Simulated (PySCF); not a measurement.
Several orderings of computed values.

Species are written as SMILES; each is one conformer at its optimised geometry, gas phase, non-relativistic unless stated; the electronic structure was computed with PySCF and density fitting.

Dipoles, sizes and rotational constants follow the conformer. The torsions of the flexible species, by atom-mapped SMILES:
- `[CH3:1][S:2][c:3]1[cH:4][cH:5][p:6][c:7]([Cl:8])[n:9]1`: C1–S2–C3–C4 180°
- `[CH3:1]/[CH:2]=[C:3](/[O:4][CH3:5])[C:6](=[O:7])[F:8]`: C2–C3–O4–C5 0°, C2–C3–C6–O7 0°
- `[CH3:1][O:2][SiH2:3][C:4]([CH3:5])([CH3:6])[F:7]`: C1–O2–Si3–C4 178°, O2–Si3–C4–C5 168°
- `[CH3:1][O:2][C@:3]1([F:4])[CH:5]=[CH:6][O:7][CH2:8]1`: C1–O2–C3–F4 64°
- `[CH3:1][CH:2]([CH3:3])[O:4][Si@H:5]([CH3:6])[F:7]`: C1–C2–O4–Si5 159°, C2–O4–Si5–C6 177°
- `[CH3:1][C:2]([CH3:3])([CH2:4][F:5])[O:6][SiH3:7]`: C1–C2–C4–F5 -52°, C1–C2–O6–Si7 71°

Question: Rank by HOMO–LUMO gap, lowest first (PBE0/def2-SVPD at GFN2-xTB geometries).
A. `CSc1ccpc(Cl)n1`
B. `CO[SiH2]C(C)(C)F`
C. `C1[C@@](F)(C=CO1)OC`
D. `C/C=C(/OC)C(=O)F`

Answer: A (4.52 eV), D (5.49 eV), C (7.10 eV), B (8.28 eV).

Question: By how much do the two ends of that ranking differ?

Answer: By 3.76 eV, between `CO[SiH2]C(C)(C)F` and `CSc1ccpc(Cl)n1`.

Question: Rank by lowest singlet excitation, lowest first (TDDFT PBE0/def2-SVPD at GFN2-xTB geometries).
A. `CO[C@]1(F)C=COC1`
B. `CC(C)O[Si@H](C)F`
C. `CO[SiH2]C(C)(C)F`
D. `C(F)(=O)/C(=C\C)OC`
E. `Clc1nc(ccp1)SC`

Answer: E (4.01 eV), D (4.91 eV), A (6.41 eV), C (7.08 eV), B (7.97 eV).

Question: Rank by electronic spatial extent ⟨r²⟩ about the centre of nuclear charge, highest first (PBE0/def2-SVPD at GFN2-xTB geometries).
A. `CC(C)O[Si@H](C)F`
B. `CSc1ccpc(Cl)n1`
C. `C/C=C(/OC)C(=O)F`
D. `CO[C@]1(F)C=COC1`
E. `C(F)C(C)(O[SiH3])C`
F. `CO[SiH2]C(C)(C)F`

Answer: B (2007 bohr²), A (1179 bohr²), F (1134 bohr²), C (1028 bohr²), E (996 bohr²), D (870 bohr²).

Question: Give the two extremes of that set in Å².

Answer: `CO[C@]1(F)C=COC1`: 244 Å²; `CSc1ccpc(Cl)n1`: 562 Å².

Question: Rank by HOMO energy, lowest first (PBE0/def2-SVPD at GFN2-xTB geometries).
A. `CSc1ccpc(Cl)n1`
B. `CC(C)O[Si@H](C)F`
C. `C/C=C(/OC)C(=O)F`
D. `CO[C@]1(F)C=COC1`
E. `C(F)(C)(C)[SiH2]OC`

Answer: B (-8.41 eV), E (-7.96 eV), C (-7.21 eV), D (-7.01 eV), A (-6.55 eV).

Question: Rank by lowest triplet excitation (Tamm–Dancoff), lowest first (TDA PBE0/def2-SVPD at GFN2-xTB geometries).
A. `CC(O[Si@H](C)F)C`
B. `CSC1=NC(Cl)=PC=C1`
C. `O(C)[C@@]1(F)COC=C1`
D. `C/C=C(/OC)C(=O)F`
E. `C(F)([SiH2]OC)(C)C`

Answer: B (2.65 eV), D (3.05 eV), C (4.17 eV), E (6.72 eV), A (7.69 eV).

Question: Rank by static isotropic polarisability, lowest first (PBE0/def2-SVPD at GFN2-xTB geometries).
A. `CC(C)O[Si@H](C)F`
B. `CO[SiH2]C(C)(C)F`
C. `CSc1ccpc(Cl)n1`
D. `C/C=C(/OC)C(=O)F`

Answer: D (70.3 au), A (77.2 au), B (80.2 au), C (132.4 au).

Question: By how much do the two ends of that ranking differ?

Answer: By 62.1 au, between `CSc1ccpc(Cl)n1` and `C/C=C(/OC)C(=O)F`.

Run times: 6 timed runs behind this (TDDFT PBE0/def2-SVPD; inputs of 14 to 18 atoms) needed 35 to 57 s of wall time each (median 45 s), on one thread of various Arm Neoverse and Intel Xeon processors. The hosts were shared, so the times are rough.
